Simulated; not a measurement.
Results of a calculation; reference values are marked as such.
All-electron atom: the dubnium ion Db2+ in [Rn] 5f14 6d1 7s1 7d1 (not the ground configuration).

Level of theory: scalar-relativistic Kohn-Sham, PBE, spin-polarised, spherical densities, finite nucleus; open shells are filled with parallel spins first (spin-orbit coupling, left out, can overturn this in heavy ions); Fermi nuclear charge, rms radius 5.96 fm (estimated from 0.836 A^(1/3) + 0.57 fm) (a radial shooting solver on a logarithmic mesh with Libxc functionals).

Energy parts (eV):
total: -1073404.82
kinetic: 1351011.86
electron-nucleus: -2796109.71
Hartree: 388090.33
exchange-correlation: -16397.30

Orbitals (lengths in bohr, moments of r in powers of bohr):
orbital  occ.  eigenvalue (eV)       <r^4>
1s up       1        -161652.2   9.317e-08
1s down     1        -161652.2   9.317e-08
2s up       1        -31922.75  0.00001185
2s down     1        -31922.71  0.00001185
2p up       3        -25026.42  0.00001275
2p down     3        -25026.38  0.00001275
3s up       1        -8407.913   0.0004179
3s down     1        -8407.900   0.0004179
3p up       3        -6547.549   0.0005655
3p down     3        -6547.537   0.0005655
3d up       5        -5256.985   0.0004478
3d down     5        -5256.963   0.0004478
4s up       1        -2322.416    0.007942
4s down     1        -2322.385    0.007942
4p up       3        -1718.437     0.01204
4p down     3        -1718.406     0.01204
4d up       5        -1226.528     0.01469
4d down     5        -1226.492     0.01468
4f up       7        -745.5159     0.01413
4f down     7        -745.4831     0.01413
5s up       1        -574.2270      0.1228
5s down     1        -574.1623      0.1228
5p up       3        -377.5438      0.2152
5p down     3        -377.4872      0.2152
5d up       5        -204.7736      0.3973
5d down     5        -204.7080      0.3966
5f up       7         -47.0424       1.724
5f down     7         -46.8219       1.663
6s up       1        -107.4183       2.683
6s down     1        -107.0331       2.643
6p up       3         -60.2680       7.056
6p down     3         -59.4500       6.841
6d up       1         -23.7860       37.55
6d down     0         -22.2845       34.84
6f up       0          -6.8911        1265
7s up       1         -24.7973       86.42
7s down     0         -23.0133       80.69
7p up       0         -15.7766       269.0
7d up       1          -8.5829        1338

The highest occupied level is 7d up at -8.583 eV. The configuration is held as typed, so some empty levels lie below it. The electron density at the nucleus is 2.137e+07 e/bohr^3 (large components only). The spin density at the nucleus is 905.9 e/bohr^3 (1s 2.8, 2s -0.8, 3s 1.0, 4s 0.7, 5s 1.3, 6s -42.3, 7s 943.1). Spin moment in Bohr magnetons: 3.

The run behind this took 0.42 s of wall time on one thread (processor not recorded).
